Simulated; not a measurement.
Tl+, configuration [Hg]. All-electron calculation, scalar-relativistic Kohn-Sham, r2SCAN, spin-polarised, spherical densities, finite nucleus; meta-GGA in the generalised Kohn-Sham scheme; Fermi nuclear charge, rms radius 5.4759 fm. Program: a radial shooting solver on a logarithmic mesh with Libxc functionals.

Radial electron density D(r) = 4 pi r^2 rho(r):

```
   r/bohr * D(r) (the largest magnitude, 151, reaches the edge; | marks zero)
 0.001515 |       *
 0.002053 |          *
  0.00276 |               *
 0.003711 |                      *
 0.005029 |                             *
 0.006761 |                                   *
 0.009163 |                                       *
  0.01232 |                                        *
  0.01656 |                                     *
  0.02245 |                                   *
  0.03018 |                                         *
   0.0409 |                                                   *
  0.05499 |                                                      *
  0.07393 |                                              *
   0.1002 |                                           *
   0.1347 |                                                   *
   0.1826 |                                          *
   0.2455 |                            *
     0.33 |                                 *
   0.4473 |                            *
   0.6014 |             *
    0.815 |        *
    1.096 |      *
    1.473 |   *
    1.997 |*
    2.684 |*
    3.638 *
    4.891 *
    6.576 *
```

D(r) has 4 maxima, at r = 0.0108, 0.0504, 0.140, 0.360 bohr, and minima at 0.0211, 0.0896, 0.255 bohr, inside which lie 1.89, 10.96, 30.02 electrons.

Timing: the calculation behind this took 0.19 s of wall time on one thread (processor not recorded).
